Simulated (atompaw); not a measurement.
Pseudopotential generation for Th: PAW (atompaw), LDA (PW92), scalar-relativistic.

atompaw 4.2.0.5 was run on this input:

```
Th 90
LDA-PW scalarrelativistic loggrid 2001 logderivrange -9 5 351
7 7 6 5 0 0
7 0 1.5
7 1 0
6 2 2
5 3 0
0 0 0
c
c
c
c
c
v
v
c
c
c
c
v
v
c
c
v
v
c
v
3
3.00 2.15 2.20 2.50
n
n
n
y
4.7
n
custom rrkj gramschmidtortho gaussian
4 0.5 ultrasoft
2.30
2.60
3.00
3.00
1.20
1.75
3.00
2.05
PWSCFOUT
UPFDX 0.0125d0 UPFXMIN -7.d0 UPFZMESH 90.d0
END
```

Command:

```bash
atompaw < Th.input > Th.log
```

Resulting log (summary file):

```
[... start of the log left out ...]
         rc =    3.0207180299907508
        irc =         1528
   rc_shape =    2.1512680885139051
    rc_vloc =    2.2117117511508693
    rc_core =    2.5054246330928955
   Vloc: Non norm-conserving form with l= 4;e=   5.0000E-01
   Projector type: RRKJ pseudization + Gram-Schmidt ortho.
   Gaussian compensation charge shape with gausstol =   1.0000E-04

 Number of basis functions     8
 No.   n  nodes  l      Energy         Cp coeff         Occ
  1    6    5    0   -0.3607545E+01  0.1000000E+01  0.2000000E+01
  2    7    6    0   -0.5193694E+00  0.7585641E-02  0.1500000E+01
  3    6    4    1   -0.1939083E+01  0.1000000E+01  0.6000000E+01
  4    7    5    1   -0.2504923E+00 -0.2433253E+00  0.0000000E+00
  5    5    2    2   -0.6900872E+01  0.1000000E+01  0.1000000E+02
  6    6    3    2   -0.4351561E+00  0.8873980E+00  0.2000000E+01
  7    5    1    3   -0.5064706E+00  0.1000000E+01  0.0000000E+00
  8  999    2    3    0.4700000E+01 -0.3695210E+00  0.0000000E+00

 Eigenvalues of overlap operator (in the basis of projectors):
    1       -9.14619158E-02
    2       -6.10524287E-02
    3        5.92954384E-01
    4        7.09482087E-01
    5        2.42376242E+00
    6        5.06016015E+00
    7        1.36828876E+02
    8        2.95193908E+03

The overlap operator has at least one negative eigenvalue!
It might be not positive definite...
Program is stopping.
This probably means that your projectors are too similar
or that your PAW basis is incomplete.
Advice: try to change your input parameters (f.i. : reference energies).
```

The run stopped because the overlap operator built from these waves and projectors is not positive definite.

The run took about 16 s on one core of a shared server CPU.
